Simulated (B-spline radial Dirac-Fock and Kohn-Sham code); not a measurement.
# Bh⁸⁵⁺: scattering cross sections and density moments

System: bohrium as Bh⁸⁵⁺, configuration [Ar] 3d4 (predicted ground configuration).

Model: Dirac-Fock orbitals of the configuration average with a finite nucleus. Program: a radial finite-basis atomic code.

- Sum of ⟨r⟩: 1.713 bohr
- Sum of ⟨r²⟩: 0.1959 bohr²
- Sum of ⟨1/r⟩: 774.20 per bohr
- Langevin diamagnetic susceptibility: -0.155 × 10⁻⁶ cm³/mol
- Lamb shielding (α²/3)Σ⟨1/r⟩: 13740 ppm

Coherent scattering is the Thomson cross section weighted by f₀², without anomalous dispersion; incoherent scattering is Klein-Nishina weighted by S. The Lamb formula is the non-relativistic shielding expression. Electron correlation is left out. A dash stands where the photon energy is too low for the impulse approximation behind that column.

```tsv
hν (keV)	coherent (b)	incoherent (b)	incoherent per electron (b)
1	321.8	–	–
8.0478	313.3	–	–
10	308.7	–	–
17.4793	284.3	–	–
20	274.2	–	–
30	230.3	–	–
100	66.41	5.484	0.249
1000	1.500	4.388	0.199
```

Incoherent scattering overtakes coherent scattering between 100 and 1000 keV.

Values without a named source are computed, but for edge energies of neutral atoms, which are taken from tables.
